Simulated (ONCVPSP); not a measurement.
# Configuration tests for krypton (Kr) (ONCV)

ONCVPSP 4.0.1 input, shortened (lines: element, Z, core and valence counts, functional; n l f; lmax; l rc ep ncon nbas qcut; lloc lpopt rc5 dvloc0; l nproj debl; icmod fcfact rcfact), revPBE, scalar-relativistic:

```
  Kr 36.00    6    2  -102130      upf
    1    0    2.00
    2    0    2.00
    2    1    6.00
    3    0    2.00
    3    1    6.00
    3    2   10.00
    4    0    2.00
    4    1    6.00
    2
    0    1.45    0.00    3    7    4.40
    1    1.55    0.00    4    7    5.00
    2    1.45    0.02    3    6    7.40
    4    5    1.00    2.00
    0    1    2.30
    1    1    3.50
    2    2    3.30
    3    2.50    1.75
```

Energies are relative to the spin-unpolarised reference configuration 4s2 4p6; without spin polarisation the order of configurations can differ from experiment. Not all tests gave a result: 1 of 4 tests not solved or not reliable.

```tsv
valence configuration	charge	ΔE all-electron (eV)	error AE − PS (meV)
4s2 4p5	+1	14.251	-10
4s2 4p4	+2	39.392	-63
4s2 4p3	+3	76.428	-216
```

Levels in the configuration 4s2 4p4:

| level | all-electron (eV) | pseudo (eV) |
| --- | --- | --- |
| 4s | -46.032 | -46.111 |
| 4p | -30.943 | -31.028 |

Note: ghosts flagged at negative energy: s at -35.3 eV; GHOST(+) flags only above 600 eV. A true bound ghost makes a file unfit for plane-wave use.

Timing: the ONCVPSP run behind this took 3.6 s (wall time) on one thread (processor not recorded).
